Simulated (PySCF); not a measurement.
C5H10O, SMILES C[C@H]1CCOC1. Atoms are numbered in the order given.

```xyz
16

C     -2.0795     0.6476     0.1803
C     -0.6328     0.4680    -0.2492
C      0.4179     0.7486     0.8304
C      1.6468     0.0485     0.2585
O      1.1567    -1.0599    -0.4924
C     -0.2529    -0.9655    -0.6281
H     -2.2895     1.6927     0.4575
H     -2.7770     0.3725    -0.6274
H     -2.3105     0.0148     1.0539
H     -0.4215     1.1228    -1.1167
H      0.1049     0.2759     1.7792
H      0.5778     1.8214     1.0222
H      2.3415    -0.3166     1.0348
H      2.2158     0.7270    -0.4090
H     -0.5354    -1.2308    -1.6618
H     -0.7570    -1.6842     0.0546
```

Coordinates come from a r2SCAN-D4/def2-SVP optimisation. The values are those of a single conformer.

Level of theory: B3LYP/def2-TZVP (PySCF).

ESP charges are fitted to the potential on shells at 1.4 to 2.0 van der Waals radii. Atomic charges (e):

```json
[
 {"atom": "C1", "Mulliken": "-0.34", "Löwdin": "-0.29", "IAO": "-0.40", "meta-Löwdin": "-0.32", "ESP fit": "-0.76"},
 {"atom": "C2", "Mulliken": "-0.04", "Löwdin": "-0.29", "IAO": "-0.10", "meta-Löwdin": "-0.06", "ESP fit": "0.42"},
 {"atom": "C3", "Mulliken": "-0.20", "Löwdin": "-0.24", "IAO": "-0.27", "meta-Löwdin": "-0.21", "ESP fit": "-0.24"},
 {"atom": "C4", "Mulliken": "0.02", "Löwdin": "-0.30", "IAO": "-0.04", "meta-Löwdin": "0.01", "ESP fit": "0.09"},
 {"atom": "O5", "Mulliken": "-0.33", "Löwdin": "0.14", "IAO": "-0.43", "meta-Löwdin": "-0.42", "ESP fit": "-0.40"},
 {"atom": "C6", "Mulliken": "0.02", "Löwdin": "-0.29", "IAO": "-0.04", "meta-Löwdin": "0.01", "ESP fit": "0.06"},
 {"atom": "H7", "Mulliken": "0.11", "Löwdin": "0.12", "IAO": "0.14", "meta-Löwdin": "0.11", "ESP fit": "0.18"},
 {"atom": "H8", "Mulliken": "0.11", "Löwdin": "0.12", "IAO": "0.14", "meta-Löwdin": "0.11", "ESP fit": "0.17"},
 {"atom": "H9", "Mulliken": "0.10", "Löwdin": "0.12", "IAO": "0.13", "meta-Löwdin": "0.10", "ESP fit": "0.17"},
 {"atom": "H10", "Mulliken": "0.07", "Löwdin": "0.15", "IAO": "0.12", "meta-Löwdin": "0.09", "ESP fit": "-0.01"},
 {"atom": "H11", "Mulliken": "0.08", "Löwdin": "0.14", "IAO": "0.12", "meta-Löwdin": "0.10", "ESP fit": "0.09"},
 {"atom": "H12", "Mulliken": "0.10", "Löwdin": "0.13", "IAO": "0.14", "meta-Löwdin": "0.11", "ESP fit": "0.06"},
 {"atom": "H13", "Mulliken": "0.08", "Löwdin": "0.12", "IAO": "0.13", "meta-Löwdin": "0.10", "ESP fit": "0.06"},
 {"atom": "H14", "Mulliken": "0.07", "Löwdin": "0.12", "IAO": "0.12", "meta-Löwdin": "0.09", "ESP fit": "0.04"},
 {"atom": "H15", "Mulliken": "0.09", "Löwdin": "0.12", "IAO": "0.13", "meta-Löwdin": "0.10", "ESP fit": "0.03"},
 {"atom": "H16", "Mulliken": "0.06", "Löwdin": "0.12", "IAO": "0.11", "meta-Löwdin": "0.08", "ESP fit": "0.05"}
]
```

Computed Mayer and Wiberg (Löwdin basis) orders of the bonds:
```csv
bond,Mayer,Wiberg
C1–C2,0.95,1.24
C2–C3,0.96,1.13
C3–C4,1.01,1.21
C4–O5,1.01,1.44
C2–C6,0.99,1.15
O5–C6,1.02,1.46
C1–H7,0.98,0.90
C1–H8,0.98,0.90
C1–H9,0.97,0.90
C2–H10,0.96,0.79
C3–H11,0.95,0.84
C3–H12,0.96,0.86
C4–H13,0.95,0.89
C4–H14,0.95,0.88
C6–H15,0.95,0.88
C6–H16,0.95,0.87
```
